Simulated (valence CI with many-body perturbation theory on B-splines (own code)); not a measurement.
Values are calculated unless marked as measured or tabulated.
## A CI+MBPT run for Og¹⁰⁴⁺

Level of theory: valence CI with perturbative core correlation (CI+MBPT): four valence electrons over a frozen Dirac-Fock core [Ne], radial functions for each j: 3 s, 3 p, 2 d, 1 f, with the one-electron correlation potential Σ1 (screened to all orders), the two-electron term Σ2, the three-electron term Σ3, Breit, model QED; selected single and double excitations, second order for the rest, scaled by the run's own slope (own B-spline code, finite nucleus).

Command, and the settings that its task file holds:

```sh
python run_cv.py task.json out
```

```
atom Og  Z=118  mass_number=295  rms_radius_fm=6.1352
core [Ne]
valence 3s2 3p2
avg = 1
basis = S
breit = 1
cap = 10000
capref = 1200
cscale = 1
de = 0.0
dress = 0
eps = 2e-08
extrap = 1
h = 0.27
hh = 1
l2 = 3
lcore = 6
maxit = 60
n2 = 5
natural = 1
nlev = 20
nno = [0, 0, 0, 0, 0]
nroot = 26
nsp = [3, 3, 2, 1, 0]
pt2 = 1
qed = 1
rpa = 1
s1 = 1
s2 = 1
s3 = 1
screen = 1
tol = 2e-05
whole = 1
```

It took 3.1 s on 1 thread of AMD EPYC 9R45 96-Core Processor (Zen 5) (shared host).

Log. The first blocks belong to the next ion, which gives the ionisation energy. Fields: 2J, parity (1 odd), roots, reference size, generating configurations, candidates as configurations/state functions, variational space P, stored matrix elements, Davidson steps; e2 is the range of second-order energies in hartree. The first line gives the box (bohr), its intervals, the orbitals and the steps of their self-consistent field. Window is the range of levels sought, series limit the energy at which the first omitted orbital would enter, core excitation an estimate of the first excitation out of the core, left out the lowest levels not solved, and shifts from estimates the range by which levels moved from their first estimate, all in cm⁻¹.

```
rmax 0.8 intervals 51 orbitals 15 references ['3s2 3p2', '3s2 3p 3d', '3s 3p3', '3s2 3d2', '3s 3p2 3d'] scf 2 t 0.3
2J=1 par=1 roots 2 ref 37 generators 2 cand 92/128 P 110/151 nnz 0 it 0
2J=1 par=1 roots 2 ref 37 generators 2 cand 12/14 P 112/153 nnz 0 it 0
   second order: generators 5 cand 41/56 e2 -0.00000 -0.00000
reference levels 476, estimated 129, window 69013724 1/cm; series limit 130276526, core excitation 159432046
2J=0 par=0 roots 5 ref 32 generators 7 cand 73/111 P 425/621 nnz 0 it 0
2J=0 par=0 roots 5 ref 32 generators 10 cand 114/186 P 433/631 nnz 0 it 0
   second order: generators 14 cand 115/186 e2 -0.00000 -0.00000
2J=2 par=0 roots 6 ref 57 generators 5 cand 69/373 P 454/1431 nnz 0 it 4
2J=2 par=0 roots 6 ref 57 generators 5 cand 61/334 P 458/1446 nnz 0 it 5
   second order: generators 11 cand 164/573 e2 -0.00000 -0.00000
2J=4 par=0 roots 9 ref 76 generators 10 cand 104/633 P 503/1839 nnz 0 it 3
2J=4 par=0 roots 9 ref 76 generators 11 cand 117/706 P 514/1902 nnz 0 it 4
   second order: generators 20 cand 196/971 e2 -0.00000 -0.00000
2J=4 par=1 roots 7 ref 58 generators 8 cand 83/510 P 476/1730 nnz 0 it 3
2J=4 par=1 roots 7 ref 58 generators 10 cand 100/691 P 486/1779 nnz 0 it 4
   second order: generators 17 cand 90/642 e2 -0.00000 -0.00000
2J=2 par=1 roots 6 ref 53 generators 8 cand 83/420 P 524/1531 nnz 0 it 3
2J=2 par=1 roots 6 ref 53 generators 10 cand 90/446 P 528/1548 nnz 0 it 3
   second order: generators 16 cand 86/429 e2 -0.00000 -0.00000
2J=6 par=1 roots 4 ref 43 generators 7 cand 93/674 P 443/1611 nnz 0 it 3
2J=6 par=1 roots 4 ref 43 generators 9 cand 97/714 P 454/1667 nnz 0 it 3
   second order: generators 12 cand 86/658 e2 -0.00000 -0.00000
2J=6 par=0 roots 5 ref 52 generators 4 cand 92/638 P 357/1422 nnz 0 it 3
2J=6 par=0 roots 5 ref 52 generators 4 cand 77/575 P 374/1531 nnz 0 it 3
   second order: generators 12 cand 217/996 e2 -0.00000 -0.00000
2J=0 par=1 roots 3 ref 21 generators 5 cand 86/130 P 383/541 nnz 0 it 0
2J=0 par=1 roots 3 ref 21 generators 7 cand 132/215 P 393/553 nnz 0 it 0
   second order: generators 9 cand 122/203 e2 -0.00000 -0.00000
2J=8 par=0 roots 2 ref 35 generators 3 cand 77/541 P 333/1090 nnz 0 it 0
2J=8 par=0 roots 2 ref 35 generators 4 cand 88/610 P 345/1164 nnz 0 it 0
   second order: generators 7 cand 103/601 e2 -0.00000 -0.00000
2J=8 par=1 roots 1 ref 23 generators 3 cand 74/452 P 294/1006 nnz 0 it 0
2J=8 par=1 roots 1 ref 23 generators 3 cand 70/429 P 296/1020 nnz 0 it 0
   second order: generators 5 cand 81/491 e2 -0.00000 -0.00000
left out: unestimated 100765044, estimated 73237342, shifts from estimates -1 to 0
operators 0.2
```

The Davidson iterations converged. The settings are bad on purpose, so the numbers may not be properties of the ion.

No measured spectrum was set against this ion. As an estimate, large intervals hold to a few tenths of a per cent, small ones and those within an open d or f shell to about a per cent. The start configuration was taken from a lighter ion of the sequence.

```yaml
Valence_energy: -3391.279 hartree
Ionisation_energy: 22515 eV
Reference_configurations_for_the_orbitals: 3s2 3p2, 3s2 3p 3d, 3s 3p3, 3s2 3d2, 3s 3p2 3d
Radial_orbitals: 15
Box_radius: 0.8027 bohr
Largest_variational_space: 1902
Lowest_levels: (3s^2 3p1/2^2) J=0 0.00, (3s^2 3p1/2 3p3/2) J=1 32846, (3s^2 3p1/2 3p3/2) J=2 32947, (3s 3p1/2^2 3p3/2) J=2 35485, (3s 3p1/2^2 3p3/2) J=1 35836, (3s^2 3p1/2 3d3/2) J=2 36050, (3s^2 3p1/2 3d3/2) J=1 36840, (3s 3p1/2^2 3d3/2) J=1 38780, (3s 3p1/2^2 3d3/2) J=2 38904, (3s^2 3p1/2 3d5/2) J=2 41934, (3s^2 3p1/2 3d5/2) J=3 41981, (3s 3p1/2^2 3d5/2) J=3 44583, (3s 3p1/2^2 3d5/2) J=2 44825, (3s^2 3p3/2^2) J=2 65983 × 10³ cm⁻¹
```

Levels are named by their leading jj configuration (3d3/2^4 stands for four electrons in 3d with j = 3/2), which in mixed levels can hold well under half, so a name can repeat and another be missing.
